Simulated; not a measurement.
Reactions of CH$_{4}$O$_{2}$SSi, SMILES `O[SiH2]OC=S`.

Gas-phase electronic energies from the program, PBE0-D4/def2-TZVP geometries. CCSD(T)/CBS is the MP2 limit (def2-TZVPP, def2-QZVPP) plus CCSD(T) − MP2 in def2-TZVPP, frozen cores. This one scheme is used for every species. Functionals use def2-TZVPP. Each species was taken in one conformer, which may not be the lowest.

| reaction | B2PLYP (kcal/mol) | HF/CBS(def2) (kcal/mol) |
| --- | --- | --- |
| `O[SiH2]OC=S` + `OC=S` → `S=COC=S` + `O[SiH2]O` | 1.3 | 3.8 |
| `O[SiH2]OC=S` + H₂S → `O[SiH2]S` + `OC=S` | 8.8 | 11.9 |
| `O[SiH2]OC=S` → `OC=S` + `O[SiH]` | 67.6 | 70.8 |
| `O[SiH2]OC=S` + `N[SiH](O)O` → `O[SiH2]N[SiH](O)O` + `OC=S` | 6.1 | 8.7 |
| `O[SiH2]OC=S` → `O[SiH]1OCS1` | -19.6 | -19.0 |

**Question.** Give the CCSD(T)/CBS values in the same order. (Estimate.)

**Answer.** The program gave: 1.1, 8.3, 68.9, 5.1, -23.2 kcal/mol.

Largest T1 diagnostic: 0.018, for `S=COC=S`.

Wall-clock times of runs on species here: PBE0-D4/def2-TZVP vibrational analysis (9 runs), 2.9 s to 2.8 min each. They ran on 2 to 4 threads of various AMD EPYC, Arm Neoverse and Intel Xeon processors (where recorded). Some shared hosts; development build.
